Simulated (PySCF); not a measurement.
Isomers of C4HF3O2, one GFN2-xTB conformer each. Single-point energies are computed at PBE0/pcSseg-1 (PySCF, gas phase, no added dispersion term), electronic only.

```tsv
SMILES	GFN2-xTB relative energy (kcal/mol)
C#CC(=O)OC(F)(F)F	0.0
O=C(O)C#CC(F)(F)F	5.2
```

Conformers: `[CH:1]#[C:2][C:3](=[O:4])[O:5][C:6]([F:7])([F:8])[F:9]` with C2–C3–O5–C6 180°; `[O:1]=[C:2]([OH:3])[C:4]#[C:5][C:6]([F:7])([F:8])[F:9]` with O1–C2–O3–H 0°.

What does PBE0/pcSseg-1 give for the same structures?

```tsv
SMILES	PBE0/pcSseg-1 E (Eh)	PBE0/pcSseg-1 (kcal/mol)	GFN2-xTB (kcal/mol)	point group
O=C(O)C#CC(F)(F)F	-602.27784	0.0	5.2	Cs
C#CC(=O)OC(F)(F)F	-602.27262	3.3	0.0	Cs
```

GFN2-xTB puts C#CC(=O)OC(F)(F)F lowest instead. As drawn, the lower has an O–H bond, which the higher lacks.

Which frontier levels, dipoles and rotational constants go with these structures?

| SMILES | HOMO (eV, PBE0/pcSseg-1) | LUMO (eV) | dipole (D) | A, B, C (MHz) |
| --- | --- | --- | --- | --- |
| O=C(O)C#CC(F)(F)F | -9.08 | -2.24 | 2.57 | 3898, 686.4, 649.8 |
| C#CC(=O)OC(F)(F)F | -9.30 | -2.40 | 3.59 | 3591, 1056, 949.6 |

Run times: of two timed runs behind this (PBE0/pcSseg-1 NMR shielding; inputs of 10 atoms), the shorter needed 14 s of wall time and the longer 27 s, on one thread of AMD EPYC 9R14 or Arm Neoverse N1. The hosts were shared, so the times are rough.
